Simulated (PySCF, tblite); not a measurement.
Isomers of C6H8O4, one GFN2-xTB conformer each. Single-point energies are computed at PBE0/pcSseg-1 (PySCF, gas phase, no added dispersion term), electronic only.

```json
{"SMILES": "O=C1CCC[C@H](C(=O)O)O1", "GFN2-xTB relative energy (kcal/mol)": "0.0"}
{"SMILES": "CC[C@@H]1COC(=O)C(=O)O1", "GFN2-xTB relative energy (kcal/mol)": "14.5"}
```

Conformers: `[O:1]=[C:2]1[CH2:3][CH2:4][CH2:5][C@H:6]([C:7](=[O:8])[OH:9])[O:10]1` with C5–C6–C7–O8 -111°, C6–C7–O9–H 179°, O1–C2–C3–C4 131°, C2–C3–C4–C5 60°, C3–C4–C5–C6 -23°, C4–C5–C6–C7 94°; `[CH3:1][CH2:2][C@@H:3]1[CH2:4][O:5][C:6](=[O:7])[C:8](=[O:9])[O:10]1` with C1–C2–C3–C4 -68°, C2–C3–C4–O5 -59°, C3–C4–O5–C6 -39°, C4–O5–C6–O7 175°, O5–C6–C8–O9 -150°.

Question: What does PBE0/pcSseg-1 give for the same structures?

Answer: 
```tsv
SMILES	PBE0/pcSseg-1 E (Eh)	PBE0/pcSseg-1 (kcal/mol)	GFN2-xTB (kcal/mol)	point group
O=C1CCC[C@H](C(=O)O)O1	-533.73559	0.0	0.0	C1
CC[C@@H]1COC(=O)C(=O)O1	-533.70754	17.6	14.5	C1
```

Both levels put the same isomer lowest. As drawn, the lower has an O–H bond, which the higher lacks.

Question: Which frontier levels, dipoles and rotational constants go with these structures?

Answer: 
```tsv
SMILES	HOMO (eV, PBE0/pcSseg-1)	LUMO (eV)	dipole (D)	A, B, C (MHz)
O=C1CCC[C@H](C(=O)O)O1	-7.69	-0.40	5.92	2167, 1173, 959.8
CC[C@@H]1COC(=O)C(=O)O1	-8.17	-1.86	6.52	2221, 1083, 920.4
```

Question: What happens when harmonic zero-point energies from GFN2-xTB frequencies are added?

Answer: 
```
                 SMILES  ZPE (kcal/mol)  electronic (kcal/mol)  with ZPE (kcal/mol)
 O=C1CCC[C@H](C(=O)O)O1            86.6                    0.0                  0.0
CC[C@@H]1COC(=O)C(=O)O1            86.1                   17.6                 17.1
```

The zero-point energies span 0.5 kcal/mol. The order is unchanged.

Wall times with 18 atoms in the input: PBE0/pcSseg-1 NMR shielding in PySCF (2 runs), 36 to 45 s each. They ran on one thread of Arm Neoverse V1. Each time covers all that its run computed. The hosts were shared with other jobs, which can slow a run.
